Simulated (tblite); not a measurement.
Species: CH₇BClPSi.
Numbering: `[BH2:1][CH2:2][Si@H:3]([PH2:4])[Cl:5]` (hydrogens: H6, H7 on B1; H8, H9 on C2; H10 on Si3; H11, H12 on P4)

Computed with GFN2-xTB (tblite), gas phase: nudged elastic band of 9 images (0 to 8), spring 0.2 eV/Å², climbing image at the end, force threshold 0.05 eV/Å. No saddle search or frequency run followed, so the top image need not be a first-order saddle, and its height can exceed the method's true barrier by a kcal/mol or more.

The band describes a rotation about C2–Si3 (sp3 carbon bound to silicon, chlorine-bound silicon), followed by the dihedral B1–C2–Si3–Cl5, from the optimised start (173°) to a second optimised geometry at -64°.

Q: Give the energy profile along the converged band.

A: 
```tsv
image	dihedral (°)	E (eV)	C2–Si3 (Å)	B1···Cl5 (Å)	largest true force (eV/Å)
0	173	0.000	1.917	4.55	0.01
1	-170	0.005	1.917	4.55	0.04
2	-155	0.022	1.920	4.51	0.04
3	-140	0.045	1.922	4.42	0.04
4	-125	0.060	1.924	4.29	0.04
5	-110	0.058	1.924	4.13	0.04
6	-95	0.045	1.923	3.95	0.04
7	-80	0.030	1.921	3.76	0.04
8	-64	0.009	1.920	3.62	0.01
```

Barriers of this band. The top is image 4 at -125°: 0.060 eV forward and 0.051 eV back; the end lies 0.009 eV above the start. The central bond is 0.007 Å longer at the top than at the start.

Q: What rate follows at 200 K for crossing this barrier forward?

A: Taking the electronic barrier for the free energy of activation (no zero-point or entropy terms, transmission 1), rate = (kT/h)·exp(−ΔE/kT) ≈ 1 × 10^11 s⁻¹, whose inverse is 8 × 10^-12 s. An error of 1 kcal/mol in the barrier changes this by a factor of 12, and the method and the loose band can each miss by that much or more. The barrier is only 3.5 kT, where transition-state theory is rough.

Q: How would the two end points share their population at 200 K, from these energies alone?

A: exp(−ΔE/kT) with ΔE = 0.009 eV gives 0.59 for the higher one (end) against 1 for the lower, without vibrational, rotational or degeneracy terms. GFN2-xTB can put conformers this close in the wrong order.

Q: How long is the path, and how are the images spaced?

A: Cartesian distances between aligned neighbours (all atoms, Å): 0.72, 0.70, 0.69, 0.69, 0.69, 0.69, 0.71, 0.88; the sum is 5.78 Å, and the top lies 49 % of the way along.

The cost below is that of the whole band run. Time: 6.2 s of wall time; peak memory 0.18 GiB. Hardware: Intel Xeon at 2.50 GHz, one thread, on a shared host.
